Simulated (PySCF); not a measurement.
Problem. Write Cartesian coordinates for In(CNMe)Et3 (`C[CH2][In](<-[C-]#[N+]C)([CH2]C)[CH2]C`) as optimised with PBE0-D3(BJ)/def2-SVP.

Solution. 
```xyz
28
C8H18InN angstrom
In    -0.0013    0.0075   -1.1295
C     -0.0144    0.0059    1.3440
N     -0.0193   -0.0224    2.5073
C     -0.0142   -0.0560    3.9146
H     -1.0205    0.1673    4.2960
H      0.6923    0.6916    4.3014
H      0.2894   -1.0539    4.2610
C      2.1841    0.1614   -1.3243
C      2.9576   -0.8895   -0.5369
H      2.4918    1.1782   -1.0267
H      2.4219    0.0822   -2.3994
H      4.0523   -0.8017   -0.6635
H      2.7585   -0.8212    0.5465
H      2.6829   -1.9137   -0.8398
C     -1.2321    1.8172   -1.3416
C     -0.6759    3.0342   -0.6124
H     -2.2504    1.5814   -0.9888
H     -1.3301    2.0289   -2.4203
H     -1.3106    3.9318   -0.7281
H     -0.5780    2.8545    0.4723
H      0.3295    3.3053   -0.9750
C     -0.9453   -1.9703   -1.3201
C     -2.2993   -2.0873   -0.6313
H     -0.2422   -2.7268   -0.9325
H     -1.0465   -2.1850   -2.3981
H     -2.7480   -3.0928   -0.7319
H     -2.2321   -1.8804    0.4510
H     -3.0302   -1.3696   -1.0392
```

Orientation and origin are arbitrary. Atoms count from 1 in this order. The 2 C–N bonds span 1.164 Å (C2–N3) to 1.408 Å (N3–C4), a spread of 0.244 Å. In1 (indium bonded to 4 C) has angles from 94.8° to 119.4°. The 4 C–In bonds span 2.199 Å (In1–C15) to 2.474 Å (In1–C2), a spread of 0.275 Å. All 3 C–C bonds measure 1.524 Å.

Bonds between heavy atoms (Å): In1–C2 2.474, In1–C8 2.199, In1–C15 2.199, In1–C22 2.200, C2–N3 1.164, N3–C4 1.408, C8–C9 1.524, C15–C16 1.524, C22–C23 1.524.

Method: PBE0-D3(BJ)/def2-SVP geometry optimisation, gas phase, def2 core potentials past Kr in PySCF.

Point group: near C3, missed by 0.17 Å at most; the miss may be what the optimiser left on a soft mode. Whether it is a minimum is left open (no frequencies). The numbers are those of one conformer (C2–In1–C8–C9 52°, C2–In1–C15–C16 56°, C2–In1–C22–C23 57°).

A run of the PBE0-D3(BJ)/def2-SVP geometry optimisation behind this (28 atoms in its input) took 6.2 min (wall time) on 2 threads of Intel Xeon Platinum 8488C, with a peak memory of 1.4 GiB. The host was shared with other jobs, which can slow a run.
